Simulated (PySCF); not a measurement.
Molecule: `[Mn](=[O])(=[O])(=[O])[O-]`, [MnO4]-.

Numbering as in the mapped SMILES `[O:1]=[Mn:2](=[O:3])(=[O:4])[O-:5]`.

Geometry PBE0-D3(BJ)/def2-SVP throughout; GIAO in PySCF 2.14.0 with density-fitted response routines, gas phase, one conformer, non-relativistic; equivalent atoms averaged; basis pcSseg-2.

Q: How do the absolute shieldings σ depend on the functional? (ppm; last column core-seconds on shared hosts with different chips, so compare them loosely; the GGAs took longer than the global hybrids here, which isn't the general rule, and the cause wasn't traced)

A: 
```
functional                    kind  O1/O3/O4/O5       Mn2  core-s
        HF            Hartree–Fock      -2684.9  -17645.4      17
       LDA                     LDA       -680.0   -3322.2      38
       PBE                     GGA       -668.8   -3330.1      62
      BLYP                     GGA       -693.6   -3396.9      45
      BP86                     GGA       -671.2   -3338.1      43
      OPBE                     GGA       -654.1   -3302.4      50
       KT2                     GGA       -664.8   -3394.1      41
       KT3                     GGA       -675.2   -3411.8      87
     B97-D                     GGA       -694.7   -3424.6      42
     B3LYP           global hybrid       -888.4   -4255.8      30
      PBE0           global hybrid       -909.2   -4422.5      29
  mPW1PW91           global hybrid       -919.9   -4448.8      37
      WP04           global hybrid       -933.9   -4160.8      20
     B97-2           global hybrid       -884.4   -4291.2      19
 BHandHLYP           global hybrid      -1273.5   -6444.5      18
 CAM-B3LYP  range-separated hybrid       -955.9   -4376.6      24
   wB97X-D  range-separated hybrid       -931.0   -4400.3      23
   LC-wPBE  range-separated hybrid       -901.8   -3832.9      35
```

Q: Which nucleus moves most, in ppm?

A: Mn2 (Mn bonded to 4 O): from -17645.4 ppm with HF to -3302.4 ppm with OPBE. The smallest spread is 2030.8 ppm, at O1/O3/O4/O5.

Hardware used for the timed runs behind this: one thread of Arm Neoverse V2 (where recorded). Some machines were shared with other jobs.
